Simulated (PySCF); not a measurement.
AlF₂I (SMILES [F][Al]([F])[I]), singlet, at a GFN2-xTB geometry (such geometries of metal compounds can be far from the true shape) (core potentials on I).

PySCF was given this input:
```python
from pyscf import gto, scf, dft, solvent

mol = gto.M(
    atom='''
Al   -1.040930    0.608828   -0.670889
F    -2.493726   -0.122361   -0.870635
F    -0.901223    2.108030   -1.317442
I     0.831823   -0.486524    0.536118
''',
    basis='def2-svp',
    ecp={'I': 'def2-svp'},
    charge=0,
    spin=0,
    verbose=4,
)

mf = dft.RKS(mol)
mf.xc = 'b3lyp'
mf = mf.PCM()
mf.with_solvent.method = 'IEF-PCM'
mf.with_solvent.eps = 78.3553
mf.kernel()
mf.analyze()
```

Problem. Predict the HOMO energy from B3LYP/def2-SVP, IEF-PCM(water) in PySCF.

Solution. -7.66 eV

Problem. Predict the number of basis functions from B3LYP/def2-SVP, IEF-PCM(water).

Solution. 72

Problem. Give the nuclear repulsion energy at the level B3LYP/def2-SVP, IEF-PCM(water).

Solution. 225.8911 Eh

Problem. Give the dipole moment at the level B3LYP/def2-SVP, IEF-PCM(water).

Solution. 0.77 D

Problem. What total energy does B3LYP/def2-SVP, IEF-PCM(water) give?

Solution. -739.9089 Eh

Problem. Predict the HOMO-LUMO gap from B3LYP/def2-SVP, IEF-PCM(water).

Solution. 6.30 eV

Problem. Roughly what does it cost on one core?

Solution. about 18 core-seconds (a rough figure).
